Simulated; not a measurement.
All-electron atom: Sg I in [Rn] 5f14 6d4 7s2 (the NIST ground configuration). Method: Dirac Kohn-Sham, PBEsol, spin-unpolarised, spherical densities, point nucleus; open shells fill j = l - 1/2 first; computed with a radial shooting solver on a logarithmic mesh with Libxc functionals.

Normalised radial functions P(r) = r R(r) (large component), r in bohr:

| r | 6s1/2 | 5f7/2 | 7p1/2 |
|---|---|---|---|
| 0.0005552 | 0.0867 | 0.0000 | 0.0046 |
| 0.0006567 | 0.0949 | 0.0000 | 0.0052 |
| 0.0007707 | 0.1032 | 0.0000 | 0.0058 |
| 0.0009117 | 0.1124 | 0.0000 | 0.0066 |
| 0.00107 | 0.1214 | 0.0000 | 0.0074 |
| 0.001256 | 0.1305 | 0.0000 | 0.0084 |
| 0.001485 | 0.1400 | 0.0000 | 0.0096 |
| 0.001743 | 0.1487 | 0.0000 | 0.0109 |
| 0.002062 | 0.1570 | 0.0000 | 0.0124 |
| 0.002419 | 0.1637 | 0.0000 | 0.0142 |
| 0.002862 | 0.1688 | 0.0000 | 0.0163 |
| 0.003359 | 0.1709 | 0.0000 | 0.0187 |
| 0.003941 | 0.1697 | 0.0000 | 0.0214 |
| 0.004662 | 0.1636 | 0.0000 | 0.0246 |
| 0.005471 | 0.1520 | 0.0000 | 0.0281 |
| 0.006472 | 0.1328 | 0.0001 | 0.0322 |
| 0.007595 | 0.1066 | 0.0001 | 0.0364 |
| 0.008913 | 0.0722 | 0.0002 | 0.0409 |
| 0.01054 | 0.0269 | 0.0004 | 0.0455 |
| 0.01237 | -0.0238 | 0.0007 | 0.0495 |
| 0.01464 | -0.0826 | 0.0013 | 0.0527 |
| 0.01718 | -0.1397 | 0.0022 | 0.0541 |
| 0.02016 | -0.1916 | 0.0039 | 0.0530 |
| 0.02384 | -0.2316 | 0.0069 | 0.0481 |
| 0.02798 | -0.2459 | 0.0116 | 0.0390 |
| 0.0331 | -0.2255 | 0.0199 | 0.0239 |
| 0.03884 | -0.1655 | 0.0327 | 0.0045 |
| 0.04595 | -0.0599 | 0.0536 | -0.0198 |
| 0.05392 | 0.0700 | 0.0838 | -0.0436 |
| 0.06328 | 0.2046 | 0.1273 | -0.0634 |
| 0.07485 | 0.3122 | 0.1905 | -0.0734 |
| 0.08784 | 0.3411 | 0.2691 | -0.0670 |
| 0.1039 | 0.2612 | 0.3687 | -0.0401 |
| 0.1219 | 0.0798 | 0.4718 | 0.0020 |
| 0.1431 | -0.1611 | 0.5674 | 0.0504 |
| 0.1693 | -0.3859 | 0.6345 | 0.0904 |
| 0.1986 | -0.4693 | 0.6374 | 0.1000 |
| 0.235 | -0.3448 | 0.5474 | 0.0683 |
| 0.2758 | -0.0387 | 0.3578 | 0.0027 |
| 0.3262 | 0.3559 | 0.0573 | -0.0788 |
| 0.3828 | 0.6226 | -0.2912 | -0.1339 |
| 0.4492 | 0.6315 | -0.6443 | -0.1367 |
| 0.5314 | 0.3181 | -0.9505 | -0.0725 |
| 0.6236 | -0.1875 | -1.1272 | 0.0338 |
| 0.7377 | -0.7299 | -1.1699 | 0.1494 |
| 0.8657 | -1.0769 | -1.0896 | 0.2192 |
| 1.016 | -1.1750 | -0.9291 | 0.2214 |
| 1.202 | -1.0392 | -0.7217 | 0.1459 |
| 1.41 | -0.7810 | -0.5255 | 0.0164 |
| 1.668 | -0.4907 | -0.3480 | -0.1486 |
| 1.958 | -0.2694 | -0.2178 | -0.3022 |
| 2.297 | -0.1260 | -0.1260 | -0.4278 |
| 2.718 | -0.0470 | -0.0648 | -0.5132 |
| 3.189 | -0.0150 | -0.0312 | -0.5432 |
| 3.773 | -0.0036 | -0.0128 | -0.5224 |
| 4.427 | -0.0007 | -0.0048 | -0.4617 |
| 5.237 | -0.0001 | -0.0015 | -0.3729 |
| 6.146 | 0.0000 | -0.0004 | -0.2821 |
| 7.212 | 0.0000 | -0.0001 | -0.1967 |
| 8.532 | 0.0000 | 0.0000 | -0.1216 |
| 10.01 | 0.0000 | 0.0000 | -0.0690 |
| 11.84 | 0.0000 | 0.0000 | -0.0336 |
| 13.9 | 0.0000 | 0.0000 | -0.0149 |

6s1/2: eigenvalue -89.465 eV, 5 radial nodes at r = 0.0115, 0.0496, 0.129, 0.280, 0.590 bohr, <r> = 1.08 bohr, 90 % of the charge inside 1.53 bohr. 5f7/2: eigenvalue -26.372 eV, 1 radial node at r = 0.335 bohr, <r> = 0.879 bohr, 90 % of the charge inside 1.36 bohr. 7p1/2 (empty): eigenvalue -2.062 eV, 5 radial nodes at r = 0.0401, 0.121, 0.277, 0.595, 1.44 bohr, <r> = 4.11 bohr, 90 % of the charge inside 6.32 bohr.

Timing: the run behind this took 0.24 s of wall time on one thread of Arm Neoverse V2. The host was shared with other jobs, which can slow a run.
